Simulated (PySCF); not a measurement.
C2H6Al2Cl4O2, neutral, multiplicity 1. Atoms are numbered in the order given.

```xyz
16

Al     0.0000     0.0000     1.4019
Al     0.0000     0.0000    -1.4019
O     -1.0879    -0.5340     0.0000
C     -2.1042    -1.5517     0.0000
H     -1.9856    -2.1861     0.9004
H     -3.1056    -1.0780     0.0000
H     -1.9856    -2.1861    -0.9004
Cl     0.6267    -1.7022     2.4864
Cl    -0.6267     1.7022     2.4864
O      1.0879     0.5340     0.0000
C      2.1042     1.5517     0.0000
H      1.9856     2.1861    -0.9004
H      1.9856     2.1861     0.9004
H      3.1056     1.0780     0.0000
Cl     0.6267    -1.7022    -2.4864
Cl    -0.6267     1.7022    -2.4864
```
Charge 0, spin multiplicity 1.

Geometry: PBE-D3(BJ)/def2-SVP. The isomer is the one that the SMILES or the coordinates give; other isomers of the formula were not compared. Other conformers were not sampled.

Computed with PySCF with KT2/pcSseg-1.

GIAO shieldings, no solvent; atoms alike by connectivity are averaged. δ = σ(ref) − σ: ¹⁷O against H2O (σ = 330.4 ppm); ¹³C against TMS (σ = 185.1 ppm); ¹H against TMS (σ = 31.47 ppm); ³⁵Cl against HCl (σ = 945.4 ppm), references at their B3LYP-D3(BJ)/def2-TZVP geometries, non-relativistic (without spin–orbit terms, shifts of atoms bonded to Cl or Br come out too high).

**Question.** Estimate the chemical shifts. (An estimate is asked for; the answer gives what the named calculation found.)

**Answer.** 
```
nucleus                      atoms  count  δ (ppm)
-------  -------------------------  -----  -------
¹⁷O                        O3, O10      2     52.6
¹³C                        C4, C11      2     59.8
¹H       H5, H6, H7, H12, H13, H14      6     4.33
³⁵Cl          Cl8, Cl9, Cl15, Cl16      4    -13.8
```
